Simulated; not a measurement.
Reaction (redistribution): `[OH][GeH]([F])[CH2]Cl` + `Cl[SiH2][SiH](Cl)Cl` → `[OH][GeH]([Cl])[CH2]Cl` + `F[SiH2][SiH](Cl)Cl`

Program: an electronic-structure code. Geometries: PBE0-D4/def2-TZVP. ΔE: electronic, gas phase. CCSD(T)/CBS adds triple-zeta CCSD(T) − MP2 to the extrapolated MP2 energy (def2 sets, frozen cores). DFT in def2-TZVPP. For Ge outer-core shells are correlated without core-valence functions, which leaves a few kJ/mol of doubt a bond. Scalar relativity is left out up to krypton. Each species was taken in one conformer, which may not be the lowest.

```tsv
level	ΔE (kcal/mol)
r2SCAN-D4	-8.9
CCSD(T)/def2-TZVPP	-9.3
SCS-MP2/def2-QZVPP	-9.3
CCSD/CBS(def2)	-9.4
```

(1) What does CCSD(T)/CBS give? (Estimate.)

Largest T1 diagnostic among the species: 0.011.

## Answers

(1) Computed: -9.2 kcal/mol. The listed levels differ from it by 0.3, -0.1, -0.1, -0.2 kcal/mol.

In def2-TZVPP, CCSD(T) changes the Hartree–Fock value by +1.2 kcal/mol (the triples alone add +0.2 kcal/mol) and MP2 changes it by +1.1 kcal/mol.

CCSD(T)/CBS has its own doubt, a few kJ/mol and more with outer-core shells, so smaller differences from it don't rank the levels.

Wall times of runs on species here (8 to 9 atoms): PBE0-D4/def2-TZVPP single point (4 runs), 2.5 to 5 s each; CCSD(T)/def2-TZVPP single point (4 runs), 55 s to 5.1 min each. They ran on 4 threads of various Arm Neoverse and Intel Xeon processors. The hosts were shared, so the times are rough. The program was a development build.
